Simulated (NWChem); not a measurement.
System: C$_{3}$H$_{4}$O$_{3}$; SMILES CC1OC(=O)O1

Excerpt of the output:

```
             Northwest Computational Chemistry Package (NWChem) 7.3.0
             --------------------------------------------------------

 CS  symmetry detected

                             Geometry "geometry" -> ""
                             -------------------------

 Output coordinates in angstroms (scale by  1.889725989 to convert to a.u.)

  No.       Tag          Charge          X              Y              Z
 ---- ---------------- ---------- -------------- -------------- --------------
    1 C                    6.0000    -0.50062500     2.01176617     0.00000000
    2 C                    6.0000     0.46165252     0.85188487     0.00000000
    3 O                    8.0000     0.21546965    -0.12599046     1.00947447
    4 C                    6.0000    -0.01391801    -1.00789901     0.00000000
    5 O                    8.0000    -0.30617920    -2.14499773     0.00000000
    6 O                    8.0000     0.21546965    -0.12599046    -1.00947447
    7 H                    1.0000    -0.33370604     2.61359580    -0.88868739
    8 H                    1.0000    -1.52366783     1.64331908     0.00000000
    9 H                    1.0000    -0.33370604     2.61359580     0.88868739
   10 H                    1.0000     1.51034192     1.17080628     0.00000000

 Effective nuclear repulsion energy (a.u.)     243.9633314588

      Symmetry information
      --------------------

 Group name             Cs
 Group number              2
 Group order               2
 No. of unique centers     8

                                Z-matrix (autoz)
                                --------

 Units are Angstrom for bonds and degrees for angles

      Type          Name      I     J     K     L     M      Value
      ----------- --------  ----- ----- ----- ----- ----- ----------
    1 Stretch                  1     2                       1.50708
    2 Stretch                  1     7                       1.08620
    3 Stretch                  1     8                       1.08737
    4 Stretch                  1     9                       1.08620
    5 Stretch                  2     3                       1.42684
    6 Stretch                  2     6                       1.42684
    7 Stretch                  2    10                       1.09611
    8 Stretch                  3     4                       1.35993
    9 Stretch                  4     5                       1.17406
   10 Stretch                  4     6                       1.35993
   11 Bend                     1     2     3               114.66341
   12 Bend                     1     2     6               114.66341
   13 Bend                     1     2    10               112.76501
   14 Bend                     2     1     7               109.16578
   15 Bend                     2     1     8               109.87388
   16 Bend                     2     1     9               109.16578
   17 Bend                     2     3     4                87.04088
   18 Bend                     2     6     4                87.04088
   19 Bend                     3     2     6                90.06170
   20 Bend                     3     2    10               111.37539
   21 Bend                     3     4     5               132.07235
   22 Bend                     3     4     6                95.85486
   23 Bend                     5     4     6               132.07235
   24 Bend                     6     2    10               111.37539
   25 Bend                     7     1     8               109.40993
   26 Bend                     7     1     9               109.80271
   27 Bend                     8     1     9               109.40993
   28 Torsion                  1     2     3     4         117.06452
   29 Torsion                  1     2     6     4        -117.06452
   30 Torsion                  2     3     4     5        -179.90506
   31 Torsion                  2     3     4     6           0.31778
   32 Torsion                  2     6     4     3          -0.31778
   33 Torsion                  2     6     4     5         179.90506
   34 Torsion                  3     2     1     7        -171.10715
   35 Torsion                  3     2     1     8         -51.12407
   36 Torsion                  3     2     1     9          68.85901
   37 Torsion                  3     2     6     4           0.30130
   38 Torsion                  4     3     2     6          -0.30130
   39 Torsion                  4     3     2    10        -113.36922
   40 Torsion                  4     6     2    10         113.36922
   41 Torsion                  6     2     1     7         -68.85901
   42 Torsion                  6     2     1     8          51.12407
   43 Torsion                  6     2     1     9         171.10715
   44 Torsion                  7     1     2    10          60.01692
   45 Torsion                  8     1     2    10         180.00000
   46 Torsion                  9     1     2    10         -60.01692

                           NWChem Geometry Optimization
                           ----------------------------

 maximum gradient threshold         (gmax) =   0.000450
 rms gradient threshold             (grms) =   0.000300
 maximum cartesian step threshold   (xmax) =   0.001800
 rms cartesian step threshold       (xrms) =   0.001200
 fixed trust radius                (trust) =   0.300000
 source of zmatrix                         =   autoz

          -------------------
          Energy Minimization
          -------------------

 Using diagonal initial Hessian
 Scaling for Hessian diagonals: bonds = 1.00  angles = 0.25  torsions = 0.10

          --------
          Step   0

                                 NWChem DFT Module
                                 -----------------

[...]

      ----------------------
      Optimization converged
      ----------------------

  Step       Energy      Delta E   Gmax     Grms     Xrms     Xmax
  ---- ---------------- -------- -------- -------- -------- --------
@    8    -341.77271808 -6.4D-08  0.00001  0.00000  0.00010  0.00025
                                     ok       ok       ok       ok

                                Z-matrix (autoz)
                                --------

 Units are Angstrom for bonds and degrees for angles

[...]

 Rotational Constants
 --------------------
 A=   0.357528 cm-1  (  0.514391 K)
 B=   0.096730 cm-1  (  0.139170 K)
 C=   0.086199 cm-1  (  0.124018 K)

 Temperature                      =   298.15K
 frequency scaling parameter      =   1.0000

 Zero-Point correction to Energy  =   46.519 kcal/mol  (  0.074133 au)
 Thermal correction to Energy     =   49.759 kcal/mol  (  0.079297 au)
 Thermal correction to Enthalpy   =   50.352 kcal/mol  (  0.080240 au)

 Total Entropy                    =   72.990 cal/mol-K
   - Translational                =   39.320 cal/mol-K (mol. weight =  88.0160)
   - Rotational                   =   25.784 cal/mol-K (symmetry #  =        1)
   - Vibrational                  =    7.886 cal/mol-K

 Cv (constant volume heat capacity) =   17.703 cal/mol-K
   - Translational                  =    2.979 cal/mol-K
   - Rotational                     =    2.979 cal/mol-K
   - Vibrational                    =   11.745 cal/mol-K

[normal modes left out]

 ----------------------------------------------------------------------------
 Normal Eigenvalue ||           Projected Infra Red Intensities
  Mode   [cm**-1]  || [atomic units] [(debye/angs)**2] [(KM/mol)] [arbitrary]
 ------ ---------- || -------------- ----------------- ---------- -----------
    1       -0.000 ||    0.000258           0.006         0.251       0.054
    2       -0.000 ||    0.000002           0.000         0.002       0.000
    3       -0.000 ||    0.003045           0.070         2.968       0.635
    4        0.000 ||    0.001062           0.025         1.036       0.222
    5        0.000 ||    0.000381           0.009         0.371       0.079
    6        0.000 ||    0.004302           0.099         4.194       0.898
    7      159.420 ||    0.000317           0.007         0.309       0.066
    8      228.320 ||    0.000098           0.002         0.096       0.021
    9      339.885 ||    0.000237           0.005         0.231       0.049
   10      500.623 ||    0.004624           0.107         4.508       0.965
   11      571.643 ||    0.000324           0.007         0.316       0.068
   12      778.004 ||    0.012930           0.298        12.605       2.698
   13      808.627 ||    0.016863           0.389        16.439       3.519
   14      894.971 ||    0.000354           0.008         0.345       0.074
   15      922.086 ||    0.051975           1.199        50.668      10.845
   16     1025.554 ||    0.007883           0.182         7.685       1.645
   17     1100.399 ||    0.055193           1.273        53.805      11.516
   18     1153.481 ||    0.034699           0.801        33.826       7.240
   19     1159.007 ||    0.105230           2.428       102.584      21.957
   20     1192.315 ||    0.109546           2.527       106.791      22.858
   21     1366.216 ||    0.144469           3.333       140.835      30.145
   22     1377.199 ||    0.006146           0.142         5.992       1.282
   23     1429.236 ||    0.068466           1.580        66.744      14.286
   24     1454.588 ||    0.000001           0.000         0.001       0.000
   25     1465.111 ||    0.043871           1.012        42.768       9.154
   26     2066.980 ||    0.735808          16.976       717.302     153.533
   27     3076.054 ||    0.001145           0.026         1.116       0.239
   28     3113.271 ||    0.023510           0.542        22.919       4.906
   29     3182.545 ||    0.001375           0.032         1.340       0.287
   30     3190.434 ||    0.003639           0.084         3.548       0.759
 ----------------------------------------------------------------------------
```

Level: PBE0/def2-SVP. 

Problem. Write an input that gives this output.

Solution. Several could match; the one computed here: the input that was run:
```
start job
memory heap 200 mb stack 900 mb global 1100 mb
geometry units angstroms
  C     -2.122779     0.340643     0.234539
  C     -0.733359     0.055012     0.743685
  O      0.269059     0.956438     0.276273
  C      0.848687    -0.113813    -0.330369
  O      1.815496    -0.216821    -0.988457
  O     -0.069618    -1.025060     0.088874
  H     -2.779642    -0.478793     0.511814
  H     -2.106515     0.440265    -0.848134
  H     -2.481489     1.265612     0.676790
  H     -0.695235    -0.054585     1.833637
end
basis spherical
  * library def2-svp
end
dft
  xc pbe0
  iterations 150
end
driver
  maxiter 120
end
task dft optimize
task dft freq
```
